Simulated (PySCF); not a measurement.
A series of substituents X on one scaffold: cyclopropyl-X. Gas-phase values, no solvent. One relaxed conformer stands for each flexible species; it need not be the lowest. Strings in code marks are SMILES.

The numbers are results of PBE-D3(BJ)/def2-TZVP // B3LYP-D3(BJ)/def2-TZVP in PySCF, not measurements. Delta-SCF ions had no search for a lower state. Excitations are Tamm–Dancoff values on a coarser integration grid. The basis has no diffuse functions, so Rydberg states are missing or too high.

```json
[
 {"species": "X = methoxy (`COC1CC1` (C–O–C–C torsion 83°))", "T1 excitation (TDA) (eV)": "6.30", "S1–T1 gap (TDA) (eV)": "?", "vertical ionisation energy (Delta-SCF) (eV)": "9.05", "HOMO–LUMO gap (eV)": "6.42", "S1 oscillator strength": "0.027"},
 {"species": "X = amino", "T1 excitation (TDA) (eV)": "5.73", "S1–T1 gap (TDA) (eV)": "0.31", "vertical ionisation energy (Delta-SCF) (eV)": "?", "HOMO–LUMO gap (eV)": "5.92", "S1 oscillator strength": "0.016"},
 {"species": "X = silyl (`[SiH3]C1CC1`)", "T1 excitation (TDA) (eV)": "6.93", "S1–T1 gap (TDA) (eV)": "0.31", "vertical ionisation energy (Delta-SCF) (eV)": "?", "HOMO–LUMO gap (eV)": "7.12", "S1 oscillator strength": "0.000"},
 {"species": "X = methylthio (`C1C(SC)C1` (C–S–C–C torsion 76°))", "T1 excitation (TDA) (eV)": "4.73", "S1–T1 gap (TDA) (eV)": "0.46", "vertical ionisation energy (Delta-SCF) (eV)": "8.24", "HOMO–LUMO gap (eV)": "5.03", "S1 oscillator strength": "0.002"},
 {"species": "X = vinyl (`C=CC1CC1` (C–C–C–C torsion 145°))", "T1 excitation (TDA) (eV)": "4.30", "S1–T1 gap (TDA) (eV)": "?", "vertical ionisation energy (Delta-SCF) (eV)": "8.79", "HOMO–LUMO gap (eV)": "5.17", "S1 oscillator strength": "?"},
 {"species": "X = methylamino", "T1 excitation (TDA) (eV)": "5.49", "S1–T1 gap (TDA) (eV)": "0.25", "vertical ionisation energy (Delta-SCF) (eV)": "8.42", "HOMO–LUMO gap (eV)": "?", "S1 oscillator strength": "?"},
 {"species": "X = thioformyl (`S=CC1CC1` (S–C–C–C torsion 147°))", "T1 excitation (TDA) (eV)": "?", "S1–T1 gap (TDA) (eV)": "0.50", "vertical ionisation energy (Delta-SCF) (eV)": "8.32", "HOMO–LUMO gap (eV)": "2.23", "S1 oscillator strength": "0.000"},
 {"species": "X = AlH2 (`[AlH2][CH]1CC1`)", "T1 excitation (TDA) (eV)": "4.22", "S1–T1 gap (TDA) (eV)": "0.27", "vertical ionisation energy (Delta-SCF) (eV)": "–", "HOMO–LUMO gap (eV)": "?", "S1 oscillator strength": "0.001"}
]
```

### Question
Complete the blanks.

### Answer

- X = methoxy (`COC1CC1` (C–O–C–C torsion 83°)), S1–T1 gap (TDA) (eV): 0.19
- X = amino, vertical ionisation energy (Delta-SCF) (eV): 8.97
- X = silyl (`[SiH3]C1CC1`), vertical ionisation energy (Delta-SCF) (eV): 10.07
- X = vinyl (`C=CC1CC1` (C–C–C–C torsion 145°)), S1–T1 gap (TDA) (eV): 2.33
- X = vinyl (`C=CC1CC1` (C–C–C–C torsion 145°)), S1 oscillator strength: 0.000
- X = methylamino, HOMO–LUMO gap (eV): 5.64
- X = methylamino, S1 oscillator strength: 0.019
- X = thioformyl (`S=CC1CC1` (S–C–C–C torsion 147°)), T1 excitation (TDA) (eV): 1.96
- X = AlH2 (`[AlH2][CH]1CC1`), HOMO–LUMO gap (eV): 4.40
